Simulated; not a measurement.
Consider the redistribution: `O[BH][SnH2][F]` + `C=[CH][AlH2]` → `C=[CH][SnH2][F]` + `O[BH][AlH2]`.

Program: an electronic-structure code. Geometries: PBE0-D4/def2-TZVP. ΔE: electronic, gas phase. CCSD(T)/CBS is the MP2 limit (def2-TZVPP, def2-QZVPP) plus CCSD(T) − MP2 in def2-TZVPP, frozen cores. DFT in def2-TZVPP. HSE06 is defined as in plane-wave codes. def2 core potentials past Kr. For Sn outer-core shells are correlated without core-valence functions, which leaves a few kJ/mol of doubt a bond. One conformer a species, not always the lowest.

```tsv
level	ΔE (kJ/mol)	difference from CCSD(T)/CBS
revPBE-D4	70.3	2.3
r2SCAN-D4	78.2	10.2
B97M-V	76.1	8.1
r2SCANh-D4	77.1	9.1
HSE06-D4	70.0	2.0
ωB97M-V	74.4	6.4
B2PLYP	71.6	3.6
PBE	72.2	4.2
r2SCANh	77.1	9.1
r2SCAN0	75.5	7.5
BHLYP	69.4	1.4
MP2/def2-SVP	76.0	8.0
CCSD/def2-TZVPP	64.3	-3.7
HF/def2-QZVPP	56.0	-12.0
MP2/def2-QZVPP	72.3	4.3
SCS-MP2/def2-QZVPP	67.1	-0.9
CCSD(T)/CBS	68.0	0
```

Largest T1 diagnostic among the species: 0.015.

Leaving LDA and LC-ωPBE aside and taking each functional with its dispersion term where it has one, the values, not all of them listed here, spread over 11.0 kJ/mol, from ωB97X-V to r2SCAN-D4. LDA lies +12.9 kJ/mol from PBE without D4. At CCSD(T), def2-SVP lies +5.3 kJ/mol from the extrapolated value and def2-TZVPP −1.6 kJ/mol. In def2-TZVPP, CCSD(T) changes the Hartree–Fock value by +9.8 kJ/mol (the triples alone add +2.1 kJ/mol) and MP2 changes it by +15.0 kJ/mol.

CCSD(T)/CBS has its own doubt, a few kJ/mol and more with outer-core shells, so smaller differences from it don't rank the levels.

Wall times of runs on species here (7 to 9 atoms): revPBE-D4/def2-TZVPP single point (4 runs), 0.5 to 2.5 s each; r2SCANh-D4/def2-TZVPP single point (4 runs), 1.1 to 6.5 s each; wB97X-V/def2-TZVPP single point (4 runs), 1.9 to 10 s each; PBE0-D4/def2-TZVP vibrational analysis (4 runs), 17 s to 1.9 min each. They ran on 2 to 4 threads of AMD EPYC 7B13 or AMD EPYC 9R45 (where recorded). Some hosts were shared with other jobs. The program was a development build.
